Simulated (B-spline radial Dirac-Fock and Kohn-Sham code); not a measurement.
**How core holes in Cm⁶⁺ decay**

System: curium as Cm⁶⁺, configuration [Rn] 5f4.

Calculated with a radial finite-basis atomic code, using independent-particle radiative and Coulomb Auger rates from relativistic LDA hole-state orbitals, with Dirac-Fock energies.

Partial widths are in eV. Coster-Kronig decay leaves a hole in the same principal shell; its rates are the weakest part of the model, often 1.5 to 2.5 times too large and more for N holes. Holes without an open Auger channel, or with an unreliable SCF state, are not listed.

| hole | radiative | Auger | Coster-Kronig | total | fluorescence yield | lifetime (fs) |
| --- | --- | --- | --- | --- | --- | --- |
| 1s | 108 | 2.22 | 0 | 110 | 0.980 | 0.00598 |
| 2s | 3.07 | 2.31 | 11.5 | 16.9 | 0.182 | 0.0390 |
| 2p1/2 | 5.25 | 3.15 | 2.53 | 10.9 | 0.480 | 0.0602 |
| 2p3/2 | 4.37 | 4.82 | 0 | 9.19 | 0.475 | 0.0716 |
| 3s | 0.152 | 1.75 | 17.8 | 19.7 | 0.00773 | 0.0334 |
| 3p1/2 | 0.162 | 1.86 | 13.4 | 15.4 | 0.0105 | 0.0428 |
| 3p3/2 | 0.182 | 2.68 | 8.24 | 11.1 | 0.0164 | 0.0593 |
| 3d3/2 | 0.238 | 3.65 | 0.0917 | 3.98 | 0.0598 | 0.165 |
| 3d5/2 | 0.219 | 3.92 | 0 | 4.14 | 0.0529 | 0.159 |
| 4s | 0.00971 | 0.510 | 10.3 | 10.8 | 0.000899 | 0.0610 |
| 4p1/2 | 0.0116 | 0.555 | 8.75 | 9.32 | 0.00125 | 0.0706 |
| 4p3/2 | 0.00821 | 0.637 | 6.86 | 7.51 | 0.00109 | 0.0877 |
| 4d3/2 | 0.00532 | 0.748 | 4.40 | 5.15 | 0.00103 | 0.128 |
| 4d5/2 | 0.00405 | 0.846 | 4.70 | 5.55 | 0.000731 | 0.119 |
| 4f5/2 | 0.000190 | 0.323 | 0 | 0.323 | 0.000590 | 2.04 |
| 4f7/2 | 0.000171 | 0.376 | 0 | 0.376 | 0.000456 | 1.75 |
